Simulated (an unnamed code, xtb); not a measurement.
**Ligand exchange: C3H10Si2 + C4H8O → C2H8OSi2 + C5H10**

Gas-phase species: C3H10Si2 `C[SiH2]/C=C/[SiH3]`, singlet; C4H8O (3-buten-1-ol) `C=CCCO`, singlet; C2H8OSi2 `O[SiH2]/C=C/[SiH3]`, singlet; C5H10 (1-pentene) `C=CCCC`, singlet. The partners trade CH3 for OH: Si–CH3 and C–OH bonds give way to Si–OH and C–CH3.

Shapes, held fixed at every level: PBE0-D4/def2-TZVP. Flexible molecules stand in one conformer, not always the lowest. Programs: unnamed code, xtb 6.7.1. Electronic energies: no zero-point or thermal term.

(1) Estimate ΔE of this reaction.

## Answers

(1) The highest level, CCSD(T)/CBS estimate, gives ΔE = -134.4 kJ/mol; the levels span -142.3 to -54.1. GFN0-xTB strays far from the other rows. The column of differences is taken from that level and isn't an error. No measured value is set beside it here. The CBS estimate extrapolates MP2 from def2-TZVPP and def2-QZVPP and adds CCSD(T) − MP2 in the triple-zeta set, cores frozen. Core time is wall time times threads, on shared x86 and Arm servers, and rough.

```
               level                    kind  ΔE (kJ/mol)  less CCSD(T)/CBS estimate core time (sum over the molecules)
            GFN0-xTB          semi-empirical        -54.1                      +80.3                                  –
       HF/def2-TZVPP            Hartree–Fock       -142.3                       -7.9                                  –
r2SCAN-D4/def2-TZVPP                meta-GGA       -129.0                       +5.4                               84 s
 B3LYP-D4/def2-TZVPP           global hybrid       -130.6                       +3.8                            1.7 min
  PBE0-D4/def2-TZVPP           global hybrid       -124.3                      +10.1                               60 s
  wB97X-V/def2-TZVPP  range-separated hybrid       -128.2                       +6.2                            2.2 min
   B2PLYP/def2-TZVPP           double hybrid       -134.8                       -0.4                            1.9 min
CCSD(T)/CBS estimate   coupled cluster or CI       -134.4                        0.0                                  –
```

Timing: wall time, on various Arm Neoverse and Intel Xeon processors (where recorded). For example: B3LYP-D4/def2-TZVPP single point in the unnamed code (4 runs, 13 to 15 atoms), 4.4 to 6 s each on 4 threads; MP2/def2-QZVPP single point in the unnamed code (4 runs, 13 to 15 atoms), 25 to 39 s each on 4 threads; CCSD(T)/def2-TZVPP single point in the unnamed code (4 runs, 13 to 15 atoms), 3.7 to 14 min each on 4 threads. Each time covers all that its run computed. Some hosts were shared, so the times are rough. The unnamed code was a development build.
